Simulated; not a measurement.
Harmonic frequencies (cm⁻¹) at PBE0-D4/def2-TZVP from the program: 44, 104, 122, 168, 254, 346, 472, 495, 533, 554, 635, 725, 750, 843, 883, 921, 939, 946, 1136, 1179, 1265, 1406, 1461, 1987, 2207, 2213, 2225, 3013, 3085, 3595.

Each molecule was computed in one conformer, which needn't be the lowest.

Problem. Which molecule is it?
A. `C[O][GeH]([F])[AlH2]`
B. `N[SiH2][SiH](O)O`
C. `[F][AlH][NH]C[SiH3]`
D. `CO[SiH]([SiH3])S`

Solution. C.

Wall-clock times of runs on species here: PBE0-D4/def2-TZVP vibrational analysis (4 runs), 2.1 to 10 min each. They ran on 4 threads of Arm Neoverse V1 or Intel Xeon 6975P-C (where recorded). Some shared hosts; development build.
